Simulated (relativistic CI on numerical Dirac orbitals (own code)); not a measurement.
# Energy levels of Fr LXXVII

These numbers are calculated, not measured: Dirac-Coulomb-Breit CI, orbitals from a KLI potential per configuration, model QED, unscaled Slater integrals (own radial code, finite nucleus).

Configuration list (outside the closed core [Ne]): 3s, 3p, 3d, 4s, 4p, 4d, 4f, 5s, 5p, 5d, 5f, 5g, 6s, 6p, 6d. Levels of other configurations are missing.

The lowest level is 3s 2S_1/2, with 100 % of that term; Hund's rules for 3s give 2S with J = 1/2, in agreement.

```tsv
No.	Configuration	Term	J	E (eV)	%	Next component (%)	Lifetime (s)
1	3s	2S	1/2	0.00	100		
2	3p	2P°	1/2	208.14	100		1.60e-11
3	3p	2P°	3/2	1024.12	100		1.20e-13
4	3d	2D	3/2	1252.17	100		1.59e-13
5	3d	2D	5/2	1430.51	100		2.15e-12
6	4s	2S	1/2	4851.98	100		6.53e-15
7	4p	2P°	1/2	4937.40	100		5.48e-15
8	4p	2P°	3/2	5271.65	100		1.12e-14
9	4d	2D	3/2	5358.06	100		4.40e-15
10	4d	2D	5/2	5435.09	100		4.07e-15
11	4f	2F°	5/2	5478.82	100		1.92e-15
12	4f	2F°	7/2	5512.89	100		2.00e-15
13	5s	2S	1/2	7002.00	100		8.28e-15
14	5p	2P°	1/2	7044.64	100		6.94e-15
15	5p	2P°	3/2	7212.49	100		1.30e-14
16	5d	2D	3/2	7254.72	100		5.82e-15
17	5d	2D	5/2	7294.40	100		5.58e-15
18	5f	2F°	5/2	7316.16	100		3.64e-15
19	5f	2F°	7/2	7333.69	100		3.80e-15
20	5g	2G	7/2	7336.66	100		6.45e-15
21	5g	2G	9/2	7347.02	100		6.56e-15
22	6s	2S	1/2	8137.02	100		1.17e-14
23	6p	2P°	1/2	8161.22	100		9.81e-15
24	6p	2P°	3/2	8257.00	100		1.73e-14
25	6d	2D	3/2	8280.82	100		8.39e-15
26	6d	2D	5/2	8303.81	100		8.26e-15
```

Energies count from the lowest computed level; ° marks odd parity; lifetimes are radiative, by E1, M1, E2, M2 decay to levels of this space only.

The mean weight of the leading LS term, summed over parents, in these 26 levels is 100 %, and that of the leading jj configuration (from the same eigenvectors) 100 %.

At this charge energies of transitions that change n are usually good to better than 1 %, and those within a shell (Δn = 0) to a few per cent.

Timing: the calculation behind this needed 0.95 s on one thread (processor not recorded).
